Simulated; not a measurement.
Reactions of `C=C[Si](N)(O)F`.

Gas-phase electronic energies from the program, PBE0-D4/def2-TZVP geometries. CCSD(T)/CBS adds triple-zeta CCSD(T) − MP2 to the extrapolated MP2 energy (def2 sets, frozen cores). This one scheme is used for every species. Functionals use def2-TZVPP. One conformer a species, not always the lowest.

| reaction | HF/CBS(def2) (kcal/mol) | PBE0-D4 (kcal/mol) | MP2/CBS(def2) (kcal/mol) | B2PLYP (kcal/mol) | CCSD(T)/CBS(def2) (kcal/mol) |
| --- | --- | --- | --- | --- | --- |
| `C=C[Si](N)(O)F` + CH₄ → `C=C[Si](C)(N)O` + H–F | 46.6 | 38.3 | 38.8 | 41.9 | 39.2 |
| `C=C[Si](N)(O)F` + H–F → `C=CF` + `N[SiH](O)F` | 13.7 | 17.6 | 22.2 | 16.1 | 20.1 |
| `C=C[Si](N)(O)F` + `C=N` → `C=N[Si](N)(O)F` + ethylene | -13.6 | -10.1 | -11.1 | -11.4 | -10.5 |
| `C=C[Si](N)(O)F` + H₂O → `C=C[Si](O)(O)F` + NH₃ | -13.3 | -10.7 | -10.6 | -12.1 | -10.9 |
| `C=C[Si](N)(O)F` + HCl → `N[Si](O)(F)Cl` + ethylene | -26.3 | -23.2 | -24.3 | -24.0 | -23.3 |
| `C=C[Si](N)(O)F` + H₂ → `N[SiH](O)F` + ethylene | -9.0 | -2.5 | -1.8 | -4.6 | -2.9 |
| `C=C[Si](N)(O)F` + CH₄ → `C=C[Si](C)(O)F` + NH₃ | 18.6 | 15.3 | 16.4 | 16.7 | 16.0 |
| `C=C[Si](N)(O)F` + H–F → `N[Si](O)(F)F` + ethylene | -43.5 | -34.2 | -35.2 | -38.0 | -35.8 |
| `C=C[Si](N)(O)F` → `C=CF` + `N[Si]O` | 89.4 | 87.8 | 95.5 | 86.2 | 90.6 |
| `C=C[Si](N)(O)F` + NH₃ → `C=C[Si](N)(N)F` + H₂O | 11.9 | 9.7 | 9.5 | 10.9 | 9.8 |

Largest T1 diagnostic: 0.014, for `N[Si]O`.

Wall times of runs on species here (2 to 15 atoms): PBE0-D4/def2-TZVPP single point (19 runs), 0.05 to 16 s each on 2 to 4 threads, plus one NVIDIA H100 GPU for 3 of the runs; PBE0-D4/def2-TZVP relaxation (19 runs), 0.15 to 68 s each on 2 to 4 threads, plus one NVIDIA H100 GPU for 3 of the runs. They ran on various AMD EPYC and Arm Neoverse processors (where recorded). Some hosts and some GPUs were shared with other jobs. The program was a development build.
